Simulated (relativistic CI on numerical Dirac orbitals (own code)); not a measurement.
## Line list: Electric-dipole lines, Ac⁷⁰⁺

These numbers are calculated, not measured: Dirac-Coulomb-Breit CI, separate exchange-only KLI orbitals for each configuration, QED by a radiative potential, unscaled Slater integrals (own radial code, finite nucleus).

Configurations in the expansion (outside the closed core [Ne]): 3s2.3p6.3d, 3s2.3p5.3d2, 3s.3p6.3d2, 3s2.3p6.4s, 3s2.3p6.4p, 3s2.3p6.4d, 3s2.3p5.3d.4s, 3s2.3p6.4f, 3s2.3p5.3d.4p, 3s2.3p5.3d.4d, 3s2.3p5.3d.4f, 3s.3p6.3d.4s, 3p6.3d2.4p, 3s.3p6.3d.4p, 3s2.3p6.5s, 3s2.3p6.5p, 3s.3p6.3d.4d, 3s2.3p6.5d, 3s.3p6.3d.4f, 3s2.3p6.5f, 3s2.3p6.5g, 3p6.3d3, 3p5.3d4, 3p5.3d3.4s, 3p6.3d2.4s, 3p5.3d2.4s2, 3p6.3d2.4d, 3p5.3d3.4d, 3p5.3d2.4s.4d. Double excitations out of closed p, d and f shells are left out; levels of such configurations are missing from the list, as are those of other unlisted configurations, and high levels can miss mixing partners. These lack a partner that the ground configuration has and come out too high: 3s2.3p5.3d.4p, 3s2.3p5.3d.4f.

```
λ vac (nm)                      Lower                        Upper   A (s⁻¹)  E lower (10³ cm⁻¹)  E upper (10³ cm⁻¹)
   0.29020      3s2.3p6.3d 2D_3/2 [1]  3s2.3p5.3d.4d 2D°_3/2 [282]  3.41e+14                 0.0             34458.8
   0.29022      3s2.3p6.3d 2D_5/2 [2]  3s2.3p5.3d.4d 2F°_7/2 [355]  3.07e+14              1474.6             35931.6
   0.29027      3s2.3p6.3d 2D_3/2 [1]  3s2.3p5.3d.4d 2F°_5/2 [281]  3.76e+14                 0.0             34451.2
   0.29029      3s2.3p6.3d 2D_5/2 [2]  3s2.3p5.3d.4d 2P°_3/2 [354]  4.15e+14              1474.6             35922.6
   0.29102      3s2.3p6.3d 2D_5/2 [2]  3s2.3p5.3d.4d 2D°_5/2 [346]  2.39e+14              1474.6             35836.5
   0.30417    3s2.3p5.3d2 4D°_3/2 [3]   3s2.3p5.3d.4f 4F_5/2 [317]  3.22e+14              2614.1             35490.4
   0.30420      3s2.3p6.3d 2D_3/2 [1]     3s2.3p6.4f 2F°_5/2 [241]  4.21e+14                 0.0             32872.6
   0.30430    3s2.3p5.3d2 4F°_5/2 [5]   3s2.3p5.3d.4f 4G_7/2 [320]  4.25e+14              2686.8             35548.9
   0.30451    3s2.3p5.3d2 2G°_7/2 [6]   3s2.3p5.3d.4f 2H_9/2 [319]  6.67e+14              2701.3             35540.5
   0.30454    3s2.3p5.3d2 4G°_9/2 [9]   3s2.3p5.3d.4f 4G_9/2 [388]  1.88e+14              4061.2             36897.9
   0.30456    3s2.3p5.3d2 4D°_1/2 [4]   3s2.3p5.3d.4f 4F_3/2 [316]  5.54e+14              2655.2             35489.5
   0.30467    3s2.3p5.3d2 4G°_9/2 [9]  3s2.3p5.3d.4f 2H_11/2 [386]  3.45e+14              4061.2             36883.9
   0.30484    3s2.3p5.3d2 4F°_5/2 [5]   3s2.3p5.3d.4f 4F_5/2 [317]  2.22e+14              2686.8             35490.4
   0.30489    3s2.3p5.3d2 4D°_3/2 [3]   3s2.3p5.3d.4f 2D_5/2 [308]  1.89e+14              2614.1             35412.7
   0.30505   3s2.3p5.3d2 2G°_7/2 [14]   3s2.3p5.3d.4f 2H_9/2 [399]  3.54e+14              4190.1             36971.8
   0.30531  3s2.3p5.3d2 2H°_11/2 [13]  3s2.3p5.3d.4f 2I_13/2 [391]  5.01e+14              4171.1             36925.1
   0.30601    3s2.3p5.3d2 2P°_3/2 [7]   3s2.3p5.3d.4f 2P_3/2 [326]  4.28e+14              2957.0             35635.3
   0.30605    3s2.3p5.3d2 2P°_3/2 [7]   3s2.3p5.3d.4f 2D_5/2 [325]  3.95e+14              2957.0             35631.6
   0.31621      3s2.3p6.3d 2D_5/2 [2]     3s2.3p6.4f 2F°_7/2 [245]  4.41e+14              1474.6             33099.4
   0.31660    3s2.3p5.3d2 4G°_9/2 [9]  3s2.3p5.3d.4f 2H_11/2 [327]  3.55e+14              4061.2             35647.2
   0.31694   3s2.3p5.3d2 4F°_7/2 [10]   3s2.3p5.3d.4f 4F_9/2 [328]  3.32e+14              4102.0             35653.8
   0.31701    3s2.3p5.3d2 4D°_5/2 [8]   3s2.3p5.3d.4f 2G_7/2 [322]  3.26e+14              4023.6             35568.7
   0.31718   3s2.3p5.3d2 2G°_7/2 [14]   3s2.3p5.3d.4f 2G_9/2 [333]  2.20e+14              4190.1             35718.3
   0.31718   3s2.3p5.3d2 4P°_5/2 [12]   3s2.3p5.3d.4f 4D_7/2 [331]  2.98e+14              4163.5             35691.5
   0.31736  3s2.3p5.3d2 2H°_11/2 [13]  3s2.3p5.3d.4f 2I_13/2 [330]  3.36e+14              4171.1             35681.3
   0.31781   3s2.3p5.3d2 2F°_7/2 [16]   3s2.3p5.3d.4f 4G_9/2 [337]  3.05e+14              4308.0             35773.0
   0.31796   3s2.3p5.3d2 2G°_9/2 [18]  3s2.3p5.3d.4f 4H_11/2 [343]  3.20e+14              4356.1             35807.0
    1.0012      3s2.3p6.3d 2D_3/2 [1]     3s2.3p5.3d2 2D°_3/2 [34]  2.52e+13                 0.0              9988.3
    1.0108      3s2.3p6.3d 2D_5/2 [2]     3s2.3p5.3d2 2F°_7/2 [41]  1.47e+13              1474.6             11367.6
    1.0144      3s2.3p6.3d 2D_5/2 [2]     3s2.3p5.3d2 2D°_5/2 [40]  1.63e+13              1474.6             11332.7
```

Terms are leading LS components. Brackets give the number of a level in order of energy, since labels repeat. The list gives strong lines, with weight on those to low levels, without lines whose two gauges differ by over a factor of 2.5, among the lowest 400 of 2758 levels, so that lines to higher ones, which can be the strongest, are missing. Levels whose partners in the same complex of configurations lie outside the list can be far off, and so can their lines. Rates are taken at the computed energies, electric ones in the length gauge.

At this charge energies of transitions that change n are usually good to better than 1 %, and those within a shell (Δn = 0) to a few per cent.

LS names give the leading component of a level, which can be under half, so a name can repeat, a term be missing and a line seem to break the LS rules.

The calculation behind this took 2.5 s of wall time on one thread of AMD EPYC 9R45 (Zen 5). The host was shared with other jobs.
